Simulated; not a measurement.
Ge(iPr)Me3 (C₆H₁₆Ge). Total charge 0; singlet. Geometry PBE-D4/def2-SVP, basis def2-TZVP.

```xyz
23

C    -0.156   -0.121   -1.284
C    -1.640   -0.428   -1.518
C     0.744   -1.283   -1.724
C    -0.211   -1.142    1.797
C    -0.953    1.918    1.110
C     2.088    0.896    0.825
Ge    0.192    0.387    0.614
H     0.117    0.781   -1.877
H    -2.293    0.428   -1.250
H    -1.975   -1.300   -0.917
H    -1.841   -0.675   -2.584
H     0.583   -1.539   -2.794
H     1.822   -1.050   -1.599
H     0.535   -2.203   -1.137
H    -0.028   -0.870    2.855
H     0.428   -2.013    1.549
H    -1.271   -1.449    1.699
H    -0.783    2.773    0.426
H    -0.728    2.251    2.143
H    -2.025    1.643    1.063
H     2.287    1.229    1.863
H     2.349    1.727    0.139
H     2.756    0.040    0.603
```

```json
{"run": "A", "HOMO (eV)": "-6.42", "LUMO (eV)": "0.05"}
{"run": "B", "HOMO (eV)": "-7.28", "LUMO (eV)": "0.76"}
{"run": "C", "HOMO (eV)": "-6.32", "LUMO (eV)": "0.66"}
{"run": "D", "HOMO (eV)": "-6.06", "LUMO (eV)": "0.09"}
{"run": "E", "HOMO (eV)": "-6.00", "LUMO (eV)": "0.00"}
{"run": "F", "HOMO (eV)": "-6.11", "LUMO (eV)": "-0.01"}
```

Problem. The runs used B97M-V, BLYP, PBE, PBE0, r2SCAN, revPBE. Estimate which is which.

Solution. A B97M-V (0 % exact exchange); B PBE0 (25 % exact exchange); C r2SCAN (0 % exact exchange); D revPBE (0 % exact exchange); E BLYP (0 % exact exchange); F PBE (0 % exact exchange). Exact exchange lowers occupied and raises empty levels; among semilocal functionals meta-GGAs tend to open the gap a little, and such runs are hard to tell apart. The gap grows from 6.00 eV (BLYP) to 8.04 eV (PBE0).

Run times: 6 timed runs behind this (inputs of 23 atoms) took 7 to 28 s of wall time each (median 10 s), on 4 threads of Arm Neoverse V1. For example: PBE-D4/def2-TZVP single point, 8 s; B97M-V/def2-TZVP single point, 28 s. Launch command: `dft run in.yaml --threads 4 --pin off --events-out ev --progress --plain --max-ram 4787MiB`. The times give a sense of scale, and aren't a controlled comparison. The hosts were shared, and the program was a development build.
